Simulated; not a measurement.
Consider the formal exchange of groups at the Si–C bond: `COC[SiH2]C` + `CCF` → `C[SiH2]C(C)F` + `COC`.

Gas-phase electronic energies from the program, PBE0-D4/def2-TZVP geometries. CBS: MP2 limit from def2 TZ/QZ plus the TZ coupled-cluster correction, frozen cores. Functionals use def2-TZVPP. Each species was taken in one conformer, which may not be the lowest.

```csv
level,ΔE (kJ/mol),difference from CCSD(T)/CBS
B97M-V,1.8,0.7
CAM-B3LYP-D4,0.8,-0.3
BLYP,0.2,-0.9
r2SCANh,1.1,0.0
LC-ωPBE,1.2,0.1
MP2/def2-SVP,0.8,-0.3
CCSD(T)/def2-SVP,0.6,-0.5
SCS-MP2/def2-TZVPP,1.4,0.3
CCSD(T)/def2-TZVPP,1.7,0.6
MP2/def2-QZVPP,1.4,0.3
CCSD(T)/CBS,1.1,0
```

Task: What do rigid-rotor, harmonic-oscillator terms from PBE0-D4/def2-TZVP frequencies (298.15 K, 1 bar) make of the CCSD(T)/CBS value? (Estimate.)

Result: Computed: ΔZPE = -1.0 kJ/mol, ΔH = +0.2 kJ/mol, ΔS = -12 J/(mol·K), ΔG = +3.8 kJ/mol. Modes under 50 cm⁻¹ make the entropy rough.

Largest T1 diagnostic among the species: 0.011.

Leaving LDA and LC-ωPBE aside and taking each functional with its dispersion term where it has one, the values, not all of them listed here, spread over 1.7 kJ/mol, from ωB97X-V to HSE06-D4.

CCSD(T)/CBS has its own doubt, a few kJ/mol and more with outer-core shells, so smaller differences from it don't rank the levels.

Wall-clock times of runs on species here (8 to 15 atoms): HSE06-D4/def2-TZVPP single point, 1.7 s on 2 threads; CCSD(T)/def2-TZVPP single point (4 runs), 9.5 s to 9.5 min each on 2 to 4 threads. They ran on various Arm Neoverse and Intel Xeon processors (where recorded). Some hosts were shared, so the times are rough. The program was a development build.
